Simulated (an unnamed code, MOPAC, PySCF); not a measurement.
System: 2-methyl-N-silylpropan-2-amine, C$_{4}$H$_{13}$NSi, charge 0, multiplicity 1. SMILES: CC(C)(C)N[SiH3]
Structure (B3LYP-D3(BJ)/def2-TZVP (unnamed code) minimum search):
```
C
N 1 1.4710
H 2 1.0095 1 112.15
C 1 1.5300 2 109.01 3 168.90
H 4 1.0905 1 110.82 2 -58.29
H 4 1.0905 5 108.55 1 121.18
H 4 1.0928 5 108.34 6 116.29
C 1 1.5313 2 108.26 3 49.80
H 8 1.0906 1 110.42 2 59.86
H 8 1.0916 9 108.75 1 -122.06
H 8 1.0930 9 108.17 10 -116.78
C 1 1.5364 2 110.56 3 -70.46
H 12 1.0911 1 110.53 2 -60.03
H 12 1.0921 13 108.02 1 -120.89
H 12 1.0924 13 108.33 14 -116.84
Si 2 1.7211 3 115.55 1 -158.28
H 16 1.4815 2 105.72 3 -16.18
H 16 1.4826 17 109.51 2 120.96
H 16 1.4896 17 108.63 18 115.63
```

Quantity: size of the dipole moment, in D. Terms: six Cartesian d functions in 6-31G* and its kin unless marked 5d; LANL2DZ with its own core potentials from Na on; no dispersion term unless named; 6-311+G** with 5d, 6d on Na to Ar in the unnamed code; non-relativistic; spin-orbit terms left out. Ab initio and DFT rows: single points at B3LYP-D3(BJ) geometries (unnamed code). Semi-empirical rows: dipoles at the shared geometry.

| level | program | size of the dipole moment (D) |
|---|---|---|
| AM1 | MOPAC | 0.91 |
| MNDO | MOPAC | 0.89 |
| PBE/3-21G | unnamed code | 1.36 |
| PBE/LANL2DZ | unnamed code | 1.14 |
| PBE/def2-SVP | unnamed code | 1.35 |
| PBE/6-311+G** | unnamed code | 1.28 |
| BLYP/6-31G* | unnamed code | 1.33 |
| BP86/def2-SVP | PySCF | 1.37 |
| B3LYP/3-21G | unnamed code | 1.29 |
| B3LYP/6-31G* | unnamed code | 1.29 |
| B3LYP/6-31+G* | unnamed code | 1.26 |
| B3LYP/def2-SVP | unnamed code | 1.31 |
| M06-2X/6-311+G** | PySCF | 1.18 |

No value to compare with is used here. The 13 habitual levels span 0.89 (MNDO) to 1.37 D (BP86/def2-SVP).

The levels are drawn from those run, B3LYP/6-31G* more often than the rest, none by its result; left out are runs that failed, that the program found above a lower state of the same kind, or whose <S^2> lies over 0.5 above the pure value.
